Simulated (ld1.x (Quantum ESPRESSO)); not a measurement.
PBE RRKJ dataset for Hf, scalar-relativistic all-electron reference.

The input file (ld1.x (Quantum ESPRESSO) 7.5):

```
&input
   title='Hf', zed=72., rel=1, dft='PBE', iswitch=3,
   config='[Xe] 4f14 5d2 6s2 6p0',
   nld=3, rlderiv=2.40, eminld=-7.0, emaxld=5.0, deld=0.02
 /
 &inputp
   pseudotype=2, tm=.false., rho0=0.02, lloc=0,
   nlcc=.false.,
   file_pseudopw='Hf.UPF', file_wfcaegen='ae.wfc', file_wfcncgen='nc.wfc', file_beta='beta', file_chi='chi'
 /
3
5P  2  1   6.00   0.00  1.90  1.90  0.0
5D  3  2   2.00   0.00  2.20  2.20  0.0
5S  1  0   2.00   0.00  2.00  2.00  0.0
 &test
   configts(1)='5s2 5p6 5d2 6s2 6p0'
 /
```

Command:

```bash
ld1.x < Hf.in > Hf.out
```

The program printed (shortened: banner, matrices, multipoles, cross overlaps and the repeated all-electron block are left out):

```
Program LD1 v.7.5
     --------------------------- All-electron run ----------------------------

     Hf
     scalar relativistic calculation

     atomic number is 72.00
     dft =PBE   lsd =0 sic =0 latt =0  beta=0.20 tr2=1.0E-14
     Exchange-correlation= PBE
                           (   1   4   3   4   0   0   0)
     mesh =1271 r(mesh) =  99.31870 a.u. xmin = -7.00 dx = 0.01250
     1 Ry =  13.60569312 eV, c = 137.03599908

     n l     nl                  e(Ry)          e(Ha)          e(eV)
     1 0     1S 1( 2.00)     -4798.6110     -2399.3055    -65288.4286
     2 0     2S 1( 2.00)      -820.6457      -410.3228    -11165.4529
     2 1     2P 1( 6.00)      -720.5158      -360.2579     -9803.1172
     3 0     3S 1( 2.00)      -186.9869       -93.4935     -2544.0869
     3 1     3P 1( 6.00)      -157.0786       -78.5393     -2137.1631
     4 0     4S 1( 2.00)       -37.6716       -18.8358      -512.5485
     4 1     4P 1( 6.00)       -27.8617       -13.9309      -379.0778
     3 2     3D 1(10.00)      -121.7032       -60.8516     -1655.8558
     5 0     5S 1( 2.00)        -4.9256        -2.4628       -67.0155
     5 1     5P 1( 6.00)        -2.6146        -1.3073       -35.5735
     4 2     4D 1(10.00)       -15.1900        -7.5950      -206.6705
     4 3     4F 1(14.00)        -1.2373        -0.6187       -16.8347
     5 2     5D 1( 2.00)        -0.1976        -0.0988        -2.6887
     6 0     6S 1( 2.00)        -0.3754        -0.1877        -5.1082
     6 1     6P 1( 0.00)        -0.1026        -0.0513        -1.3962

     final scf error:  9.5E-15 reached in  28 iterations

     Etot =  -30156.442974 Ry,  -15078.221487 Ha, -410299.308785 eV

     Ekin =   33046.727666 Ry,   16523.363833 Ha,  449623.635342 eV
     Encl =  -74400.522534 Ry,  -37200.261267 Ha,-1012270.677782 eV
     Eh   =   11812.508265 Ry,    5906.254132 Ha,  160717.362466 eV
     Exc  =    -615.156371 Ry,    -307.578186 Ha,   -8369.628810 eV

     normalization and overlap integrals

     s(1S/1S) =  1.000000  <r> =   0.0190  <r2> =    0.0005  r(max) =   0.0120
     s(2S/2S) =  1.000000  <r> =   0.0804  <r2> =    0.0076  r(max) =   0.0679
     s(2P/2P) =  1.000000  <r> =   0.0717  <r2> =    0.0063  r(max) =   0.0556
     s(3S/3S) =  1.000000  <r> =   0.2086  <r2> =    0.0498  r(max) =   0.1917
     s(3P/3P) =  1.000000  <r> =   0.2085  <r2> =    0.0504  r(max) =   0.1893
     s(4S/4S) =  1.000000  <r> =   0.4682  <r2> =    0.2475  r(max) =   0.4375
     s(4P/4P) =  1.000000  <r> =   0.4976  <r2> =    0.2818  r(max) =   0.4599
     s(3D/3D) =  1.000000  <r> =   0.1890  <r2> =    0.0419  r(max) =   0.1550
     s(5S/5S) =  1.000000  <r> =   1.1348  <r2> =    1.4495  r(max) =   1.0109
     s(5P/5P) =  1.000000  <r> =   1.3423  <r2> =    2.0507  r(max) =   1.1599
     s(4D/4D) =  1.000000  <r> =   0.5352  <r2> =    0.3323  r(max) =   0.4716
     s(4F/4F) =  1.000000  <r> =   0.6773  <r2> =    0.5953  r(max) =   0.4542
     s(5D/5D) =  1.000000  <r> =   2.5139  <r2> =    7.9530  r(max) =   1.6876
     s(6S/6S) =  1.000000  <r> =   3.4500  <r2> =   13.5887  r(max) =   2.8888
     s(6P/6P) =  1.000000  <r> =   5.1293  <r2> =   30.7367  r(max) =   4.0484

     ------------------------ End of All-electron run ------------------------

     --------------------- Generating NC pseudopotential ---------------------

      Generating local pot.: lloc=0, matching radius rcloc =   2.0000

      Wfc   5P  rcut= 1.912  Estimated cut-off energy=       49.93 Ry
      This function has    0 nodes for 0 < r <    1.912

      Wfc   5D  rcut= 2.222  Estimated cut-off energy=       46.98 Ry
      This function has    0 nodes for 0 < r <    2.222

     ------------------- End of pseudopotential generation -------------------

     Computing logarithmic derivative in   2.40994

       Warning: n=2, l=1 expected 0 nodes, found 1
       Setting wfc to zero for this iteration
       (This warning will only be printed once per wavefunction)

       Warning: n=3, l=2 expected 0 nodes, found 1
       Setting wfc to zero for this iteration
       (This warning will only be printed once per wavefunction)

     Computing logarithmic derivative in   2.40994
     Computing the partial wave expansion
       no projector for channel:   0
     R is outside the sphere for l=    1 j= 0.00
     R is outside the sphere for l=    2 j= 0.00

     ---------------------- Testing the pseudopotential ----------------------

     Hf
     scalar relativistic calculation

     atomic number is 72.00   valence charge is 12.00
     dft =PBE   lsd =0 sic =0 latt =0  beta=0.20 tr2=1.0E-14
     mesh =1271 r(mesh) =  99.31870 xmin = -7.00 dx = 0.01250

     n l     nl             e AE (Ry)        e PS (Ry)    De AE-PS (Ry)
     1 0     5S   1( 2.00)       -4.92555       -4.97344        0.04789  !
     2 1     5P   1( 6.00)       -2.61460       -2.65595        0.04135  !
     3 2     5D   1( 2.00)       -0.19761       -0.22132        0.02371  !
     2 0     6S   1( 2.00)       -0.37544       -0.57559        0.20015  !
     3 1     6P   1( 0.00)       -0.10262       -0.10495        0.00233

     eps = 6.7E-15  iter = 29

     Etot =  -30156.442974 Ry,  -15078.221487 Ha, -410299.308785 eV
     Etotps =  -103.588491 Ry,     -51.794246 Ha,   -1409.393221 eV

     Ekin =      29.897731 Ry,      14.948865 Ha,     406.779348 eV
     Encl =    -202.117886 Ry,    -101.058943 Ha,   -2749.953926 eV
     Ehrt =      79.689726 Ry,      39.844863 Ha,    1084.233954 eV
     Ecxc =     -11.926903 Ry,      -5.963452 Ha,    -162.273786 eV
     Epseu=       0.868841 Ry,       0.434421 Ha,      11.821189 eV

     ---------------------- End of pseudopotential test ----------------------
```

Generation and configuration tests took about 2.4 s on one core of a shared server CPU.

Transferability test of the new file with ld1.x, input:

```
&input
   title='Hf', zed=72., rel=1, dft='PBE', iswitch=2,
   config='[Xe] 4f14 5d2 6s2 6p0'
 /
 &test
   file_pseudo='Hf.UPF', nconf=8,
   configts(1)='5s2 5p6 5d2 6s2 6p0',
   configts(2)='5s2 5p6 5d2 6s1 6p0',
   configts(3)='5s2 5p6 5d2 6s0 6p0',
   configts(4)='5s2 5p6 5d1 6s0 6p0',
   configts(5)='5s2 5p6 5d3 6s0 6p0',
   configts(6)='5s2 5p6 5d2 6s0 6p2',
   configts(7)='5s2 5p6 5d1 6s2 6p0',
   configts(8)='5s2 5p6 5d2.5 6s1.5 6p0'
 /
```

```bash
ld1.x < Hf.test.in > Hf.test.out
```

Pseudopotential blocks of its output, shortened (energy terms left out; the distinct warnings before each block abridged to one line each):

```
     Warning: n=2, l=1 expected 0 nodes, found 1
     Warning: n=3, l=2 expected 0 nodes, found 1
     ---------------------- Testing the pseudopotential ----------------------

     n l     nl             e AE (Ry)        e PS (Ry)    De AE-PS (Ry)
     1 0     5S   1( 2.00)       -4.92555       -4.97344        0.04789  !
     2 1     5P   1( 6.00)       -2.61460       -2.65595        0.04135  !
     3 2     5D   1( 2.00)       -0.19761       -0.22132        0.02371  !
     2 0     6S   1( 2.00)       -0.37544       -0.57559        0.20015  !
     3 1     6P   1( 0.00)       -0.10262       -0.10495        0.00233

     eps = 4.4E-15  iter = 29

     Etot =  -30156.442974 Ry,  -15078.221487 Ha, -410299.308785 eV
     Etotps =  -103.588491 Ry,     -51.794245 Ha,   -1409.393219 eV

     ---------------------- End of pseudopotential test ----------------------

          Warning: n=2, l=0 expected 1 nodes, found 2
     ---------------------- Testing the pseudopotential ----------------------

     n l     nl             e AE (Ry)        e PS (Ry)    De AE-PS (Ry)
     1 0     5S   1( 2.00)       -5.43473       -5.61912        0.18439  !
     2 1     5P   1( 6.00)       -3.12470       -3.28611        0.16141  !
     3 2     5D   1( 2.00)       -0.67663       -0.78133        0.10470  !
     2 0     6S   1( 1.00)       -0.80664       -1.11172        0.30508  !
     3 1     6P   1( 0.00)       -0.46737       -0.50163        0.03426  !

     eps = 7.7E-15  iter = 29

     Etot =  -30155.856735 Ry,  -15077.928367 Ha, -410291.332597 eV
     Etotps =  -102.752100 Ry,     -51.376050 Ha,   -1398.013543 eV
     dEtot_ae =       0.586239 Ry
     dEtot_ps =       0.836391 Ry,   Delta E=      -0.250152 Ry

     ---------------------- End of pseudopotential test ----------------------

          ---------------------- Testing the pseudopotential ----------------------

     n l     nl             e AE (Ry)        e PS (Ry)    De AE-PS (Ry)
     1 0     5S   1( 2.00)       -6.03295       -6.39253        0.35958  !
     2 1     5P   1( 6.00)       -3.72086       -4.03292        0.31206  !
     3 2     5D   1( 2.00)       -1.22774       -1.43773        0.20999  !
     2 0     6S   1( 0.00)       -1.28626       -1.67214        0.38588  !
     3 1     6P   1( 0.00)       -0.88327       -0.96609        0.08282  !

     eps = 9.9E-15  iter = 22

     Etot =  -30154.814546 Ry,  -15077.407273 Ha, -410277.152887 eV
     Etotps =  -101.337834 Ry,     -50.668917 Ha,   -1378.771472 eV
     dEtot_ae =       1.628428 Ry
     dEtot_ps =       2.250657 Ry,   Delta E=      -0.622228 Ry

     ---------------------- End of pseudopotential test ----------------------

          ---------------------- Testing the pseudopotential ----------------------

     n l     nl             e AE (Ry)        e PS (Ry)    De AE-PS (Ry)
     1 0     5S   1( 2.00)       -6.92846       -7.34724        0.41879  !
     2 1     5P   1( 6.00)       -4.59441       -4.95920        0.36479  !
     3 2     5D   1( 1.00)       -1.99375       -2.25068        0.25694  !
     2 0     6S   1( 0.00)       -1.90796       -2.47648        0.56852  !
     3 1     6P   1( 0.00)       -1.41859       -1.51634        0.09775  !

     eps = 3.3E-15  iter = 11

     Etot =  -30153.212710 Ry,  -15076.606355 Ha, -410255.358809 eV
     Etotps =   -99.501570 Ry,     -49.750785 Ha,   -1353.787825 eV
     dEtot_ae =       3.230264 Ry
     dEtot_ps =       4.086921 Ry,   Delta E=      -0.856657 Ry

     ---------------------- End of pseudopotential test ----------------------

          ---------------------- Testing the pseudopotential ----------------------

     n l     nl             e AE (Ry)        e PS (Ry)    De AE-PS (Ry)
     1 0     5S   1( 2.00)       -5.28449       -5.57232        0.28784  !
     2 1     5P   1( 6.00)       -2.98489       -3.23039        0.24550  !
     3 2     5D   1( 3.00)       -0.58497       -0.73608        0.15110  !
     2 0     6S   1( 0.00)       -0.75012       -0.97515        0.22504  !
     3 1     6P   1( 0.00)       -0.43199       -0.48829        0.05629  !

     eps = 6.3E-15  iter = 21

     Etot =  -30155.708766 Ry,  -15077.854383 Ha, -410289.319378 eV
     Etotps =  -102.413977 Ry,     -51.206988 Ha,   -1393.413141 eV
     dEtot_ae =       0.734208 Ry
     dEtot_ps =       1.174514 Ry,   Delta E=      -0.440306 Ry

     ---------------------- End of pseudopotential test ----------------------

          ---------------------- Testing the pseudopotential ----------------------

     n l     nl             e AE (Ry)        e PS (Ry)    De AE-PS (Ry)
     1 0     5S   1( 2.00)       -5.13478       -5.43075        0.29596  !
     2 1     5P   1( 6.00)       -2.82261       -3.07302        0.25040  !
     3 2     5D   1( 2.00)       -0.36405       -0.51333        0.14928  !
     2 0     6S   1( 0.00)       -0.49686       -0.64592        0.14906  !
     3 1     6P   1( 2.00)       -0.19323       -0.24091        0.04768  !

     eps = 7.6E-15  iter = 18

     Etot =  -30155.865133 Ry,  -15077.932567 Ha, -410291.446864 eV
     Etotps =  -102.526332 Ry,     -51.263166 Ha,   -1394.941806 eV
     dEtot_ae =       0.577841 Ry
     dEtot_ps =       1.062159 Ry,   Delta E=      -0.484319 Ry

     ---------------------- End of pseudopotential test ----------------------

          ---------------------- Testing the pseudopotential ----------------------

     n l     nl             e AE (Ry)        e PS (Ry)    De AE-PS (Ry)
     1 0     5S   1( 2.00)       -5.60964       -5.67387        0.06423  !
     2 1     5P   1( 6.00)       -3.28659       -3.35024        0.06365  !
     3 2     5D   1( 1.00)       -0.78464       -0.83310        0.04846  !
     2 0     6S   1( 2.00)       -0.87102       -1.14606        0.27504  !
     3 1     6P   1( 0.00)       -0.50801       -0.51770        0.00969  !

     eps = 3.5E-15  iter = 27

     Etot =  -30155.965354 Ry,  -15077.982677 Ha, -410292.810441 eV
     Etotps =  -103.073945 Ry,     -51.536973 Ha,   -1402.392465 eV
     dEtot_ae =       0.477619 Ry
     dEtot_ps =       0.514546 Ry,   Delta E=      -0.036926 Ry

     ---------------------- End of pseudopotential test ----------------------

          ---------------------- Testing the pseudopotential ----------------------

     n l     nl             e AE (Ry)        e PS (Ry)    De AE-PS (Ry)
     1 0     5S   1( 2.00)       -4.87017       -4.96216        0.09199  !
     2 1     5P   1( 6.00)       -2.56361       -2.64015        0.07654  !
     3 2     5D   1( 2.50)       -0.16888       -0.21003        0.04115  !
     2 0     6S   1( 1.50)       -0.36016       -0.56951        0.20935  !
     3 1     6P   1( 0.00)       -0.09728       -0.10496        0.00769  !

     eps = 3.4E-15  iter = 36

     Etot =  -30156.350724 Ry,  -15078.175362 Ha, -410298.053655 eV
     Etotps =  -103.410033 Ry,     -51.705016 Ha,   -1406.965170 eV
     dEtot_ae =       0.092250 Ry
     dEtot_ps =       0.178458 Ry,   Delta E=      -0.086208 Ry

     ---------------------- End of pseudopotential test ----------------------
```
